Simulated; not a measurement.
A set of 12 reactions (hydrolysis), with CCSD(T)/CBS values in kJ/mol:

| reaction | ΔE |
| --- | --- |
| `CBN[SiH3]` + H₂O → `OBN[SiH3]` + CH₄ | -124.1 |
| `[SiH3]C1([SiH3])[SiH2]S1` + H₂O → `OC1([SiH3])[SiH2]S1` + SiH₄ | 124.7 |
| `[NH2][Al]([OH])[Br]` + H₂O → `[OH][Al]([OH])[Br]` + NH₃ | -44.2 |
| `C[SiH2]OP` + H₂O → `O[SiH2]OP` + CH₄ | -108.1 |
| `N#Cc1ccncc1` + H₂O → `Oc1ccncc1` + `C#N` | 47.1 |
| `[SiH3][O][Cd][Br]` + H₂O → `[OH][Cd][Br]` + `O[SiH3]` | 24.2 |
| `FCOB[SiH3]` + H₂O → `OBOCF` + SiH₄ | -162.8 |
| `[SH][Hf]([SH])([SH])[SH]` + H₂O → `[OH][Hf]([SH])([SH])[SH]` + H₂S | -43.8 |
| `[Na][SH]` + H₂O → `[OH][Na]` + H₂S | 72.4 |
| `C[SiH](F)[SnH3]` + H₂O → `C[SiH](O)[SnH3]` + H–F | 44.2 |
| `C=[CH][GaH][GeH3]` + H₂O → `[OH][GaH][GeH3]` + `C=C` | -65.0 |
| `[SiH3][GeH2][SiH3]` + H₂O → `[OH][GeH2][SiH3]` + SiH₄ | 12.6 |

Computed with an electronic-structure code on PBE0-D4/def2-TZVP structures; ΔE is electronic, products minus reactants. CBS: MP2 limit from def2 TZ/QZ plus the TZ coupled-cluster correction, frozen cores. This one scheme is used for every species. Functionals use def2-TZVPP. B3LYP here is the variant with VWN-RPA as its local correlation; programs differ in this. def2 core potentials past Kr. For Br, Cd, Ga, Ge, Hf, Na, Sn outer-core shells are correlated without core-valence functions, which leaves a few kJ/mol of doubt a bond. Scalar relativity is left out up to krypton. Each species was taken in one conformer, which may not be the lowest.

(1) Give the mean, mean absolute and largest difference (level minus CCSD(T)/CBS, kJ/mol) for: PBE-D4, r2SCAN-D4, PBE0-D4, B3LYP-D4, ωB97X-V, ωB97M-V, B2PLYP, PBE0, HF/def2-TZVPP, HF/def2-QZVPP, MP2/def2-QZVPP, SCS-MP2/def2-QZVPP, MP2/CBS(def2), CCSD/CBS(def2). (An estimate is asked.)

The largest T1 diagnostic in the set is 0.017, for `[SH][Hf]([SH])([SH])[SH]` (customary mark 0.02).

CCSD(T)/CBS is a level of theory with its own doubt, and the functionals carry their triple-zeta basis error, so these figures describe this set and don't rank the functionals.

## Answers

(1) The program gave:
```json
{"level": "PBE-D4", "mean": "-1.8", "mean absolute": "5.8", "largest": "-23.4"}
{"level": "r2SCAN-D4", "mean": "-6.0", "mean absolute": "6.5", "largest": "-19.2"}
{"level": "PBE0-D4", "mean": "0.2", "mean absolute": "3.9", "largest": "-12.0"}
{"level": "B3LYP-D4", "mean": "-5.8", "mean absolute": "6.2", "largest": "-18.7"}
{"level": "ωB97X-V", "mean": "-6.5", "mean absolute": "6.9", "largest": "-16.4"}
{"level": "ωB97M-V", "mean": "-5.2", "mean absolute": "5.9", "largest": "-11.0"}
{"level": "B2PLYP", "mean": "-8.0", "mean absolute": "8.5", "largest": "-17.8"}
{"level": "PBE0", "mean": "-2.4", "mean absolute": "4.9", "largest": "-19.1"}
{"level": "HF/def2-TZVPP", "mean": "-11.8", "mean absolute": "16.4", "largest": "-29.7"}
{"level": "HF/def2-QZVPP", "mean": "-11.8", "mean absolute": "16.5", "largest": "-30.4"}
{"level": "MP2/def2-QZVPP", "mean": "0.5", "mean absolute": "4.1", "largest": "11.4"}
{"level": "SCS-MP2/def2-QZVPP", "mean": "-3.4", "mean absolute": "4.7", "largest": "-13.4"}
{"level": "MP2/CBS(def2)", "mean": "1.8", "mean absolute": "4.0", "largest": "13.2"}
{"level": "CCSD/CBS(def2)", "mean": "-1.0", "mean absolute": "1.4", "largest": "-5.0"}
```

Wall times of runs on species here (2 to 13 atoms): PBE-D4/def2-TZVPP single point (33 runs), 0.2 to 8 s each on 2 to 4 threads, plus one NVIDIA H100 GPU for 2 of the runs; B3LYP-D4/def2-TZVPP single point (33 runs), 0.25 to 13 s each on 2 to 4 threads, plus one NVIDIA H100 GPU for 2 of the runs; B97M-V/def2-TZVPP single point (28 runs), 0.45 to 18 s each on 2 to 4 threads, plus one NVIDIA H100 GPU for 2 of the runs; wB97M-V/def2-TZVPP single point (33 runs), 0.55 to 28 s each on 2 to 4 threads, plus one NVIDIA H100 GPU for 2 of the runs; PBE0-D4/def2-TZVP relaxation (33 runs), 0.6 s to 4.3 min each on 2 to 4 threads, plus one NVIDIA H100 GPU for 2 of the runs; PBE0-D4/def2-TZVP vibrational analysis (28 runs), 0.8 s to 4.9 min each on 2 to 4 threads, plus one NVIDIA H100 GPU for 2 of the runs. They ran on various AMD EPYC, Arm Neoverse and Intel Xeon processors (where recorded). Some hosts and some GPUs were shared with other jobs. The program was a development build.
